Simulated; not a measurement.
Results of a calculation; reference values are marked as such.
The astatine ion At41+, configuration [Kr] 4d8.

Level of theory: Dirac Kohn-Sham, PBE, spin-unpolarised, spherical densities, finite nucleus; open shells fill j = l - 1/2 first; Fermi nuclear charge, rms radius 5.5391 fm (a radial shooting solver on a logarithmic mesh with Libxc functionals).

Energy parts (eV):
| part | energy |
|---|---|
| total | -595453.15 |
| kinetic | 707077.40 |
| electron-nucleus | -1432259.71 |
| Hartree | 139019.23 |
| exchange-correlation | -9290.08 |

Orbitals (lengths in bohr, moments of r in powers of bohr):
orbital,occ.,eigenvalue (eV),<r^2>,<1/r>
1s1/2,2,-97480.09,0.0003254,107.1
2s1/2,2,-19143.15,0.004856,26.67
2p1/2,2,-18486.74,0.003396,26.63
2p3/2,4,-15887.78,0.004571,20.80
3s1/2,2,-6016.231,0.03097,9.843
3p1/2,2,-5721.489,0.02800,9.751
3p3/2,4,-5125.578,0.03396,8.231
3d3/2,4,-4648.406,0.02570,8.112
3d5/2,6,-4522.891,0.02729,7.783
4s1/2,2,-2600.330,0.1292,4.548
4p1/2,2,-2470.222,0.1274,4.466
4p3/2,4,-2288.462,0.1474,3.951
4d3/2,4,-2081.178,0.1403,3.822
4d5/2,4,-2043.725,0.1460,3.711

The highest occupied level is 4d5/2 at -2043.7 eV. For comparison, the ionisation energy in NIST's Atomic Spectra Database is 2071 eV (theoretical). In exact Kohn-Sham theory the highest level is minus the ionisation energy, but local and semilocal functionals leave it too shallow, through self-interaction and a potential that decays too fast; potentials with the right tail come closer. The electron density at the nucleus is 3.503e+06 e/bohr^3. Summed over all electrons, <r^2> = 2.804 bohr^2, which gives a Langevin (diamagnetic) susceptibility term of -2.22 x 10^-6 cm^3/mol.

Beside tabulated values, note that spin-unpolarised runs miss the spin-polarisation part of the exchange energy of open shells.

Run time: the calculation behind this took 0.13 s of wall time on one thread (processor not recorded).
